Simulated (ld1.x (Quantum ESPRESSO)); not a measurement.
# Pseudopotential generation for tantalum: TM, PBEsol, scalar-relativistic.

| Quantity | Value |
| --- | --- |
| Element | tantalum |
| Generator | ld1.x (Quantum ESPRESSO) 7.5 |
| Type | norm-conserving Troullier–Martins (Kleinman–Bylander form) |
| Functional | PBEsol |
| Relativity | scalar-relativistic |
| Frozen core | [Kr] 4d10 4f14 |
| Valence charge | 13 |
| Reference configuration | 5s2 5p6 5d3.5 6s1.5 6p0 |
| Partial waves | 5p (bound): rc 1.65 bohr; 5d (bound): rc 1.80 bohr; 5s (bound): rc 1.60 bohr |
| Local potential | the s channel |
| Core correction | a·sin(br)/r model core, default radius (core density twice the valence density) |

Occupied shells without a wave of their own: 6s. They enter only through the test configuration that unscreens the potential, and ld1.x also counts them in the model core charge.

All-electron outer shells of the reference configuration (PBEsol, scalar-relativistic, ld1.x):

```
shell  level (eV)  outermost node (bohr)  outermost maximum (bohr)
   4d     -221.13                   0.22                      0.46
   5s      -72.13                   0.54                      0.98
   5p      -38.58                   0.58                      1.13
   4f      -23.82                      –                      0.44
   6s       -5.21                   1.32                      2.78
   5d       -3.11                   0.65                      1.60
   6p       -1.26                   1.60                      3.94
```

Calculated quality:

```json
{"Cutoffs needed": "70 Ry and 90 Ry (the cutoffs (Ry, on a coarse ladder) from which the occupation-weighted sum of valence levels, in a spherical-Bessel basis at the reference potential, stays within 10 and 1 mRy of its value at 400 Ry)", "Ghost test": "no extra level below or beside the all-electron valence levels (p, d, s, f tested) (spherical-Bessel basis up to 400 Ry, 20 bohr box)", "Largest excitation error": "-2329 meV (all-electron minus pseudo) for 5s2 5p6 5d3 6s0 6p0, out of 7 test configurations"}
```

The potential misses its own reference levels by up to 0.8 eV. ld1.x takes every shell without a wave as core, so the model core holds the 6s electrons as well and exchange and correlation see them twice. This cancels in the reference configuration, but the file is broken for other ones, and its errors say nothing about a proper core correction.

Generation and tests took about 2.4 s on one core of a shared server CPU.
